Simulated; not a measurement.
`C[N]1[CH2][AlH]1`. Total charge 0; spin multiplicity 1.

```xyz
10

C     0.945   -0.424   -0.962
N    -0.217   -0.139   -0.191
C    -0.106    0.619    1.101
Al   -1.806    0.015    0.456
H     0.676   -0.979   -1.864
H     1.462    0.496   -1.272
H     1.670   -1.027   -0.396
H     0.458    0.102    1.885
H     0.246    1.651    0.995
H    -3.329   -0.313    0.248
```

(1) What are the harmonic wavenumbers in cm⁻¹ at PBE0-D4/def2-TZVP (finite differences of forces, unscaled)? (Best estimate.)

(2) Is this a minimum?

(3) Give the ideal-gas thermochemistry at 298.15 K and 1 bar (rigid rotor, harmonic oscillator; point group Cs, symmetry number 1).

(4) And at 400, 500, 600, 800 and 1000 K?

Results:

(1) Computed: 171, 214, 300, 437, 497, 600, 683, 716, 891, 1057, 1092, 1148, 1180, 1344, 1438, 1471, 1481, 1500, 1975, 2978, 3014, 3017, 3064, 3097.

(2) Yes, all 24 modes are real.

(3) Zero-point energy 199.6 kJ/mol; H(298) − E = 216.4 kJ/mol; entropy 302.8 J/(mol·K), of which translation 162.0, rotation 103.7, vibration 37.1; G(298) − E = 126.1 kJ/mol.

(4) 
```tsv
T (K)	H − E (kJ/mol)	S (J/mol/K)	G − E (kJ/mol)
400	226.2	331.1	93.8
500	237.7	356.7	59.4
600	250.8	380.4	22.5
800	280.5	423.1	-57.9
1000	314.1	460.4	-146.3
```

Wall times of runs on this molecule (10 atoms): PBE0-D4/def2-TZVP relaxation, 29 s; PBE0-D4/def2-TZVP vibrational analysis, 2.3 min. They ran on 2 threads of Arm Neoverse V2. The hosts were shared, and the program was a development build.
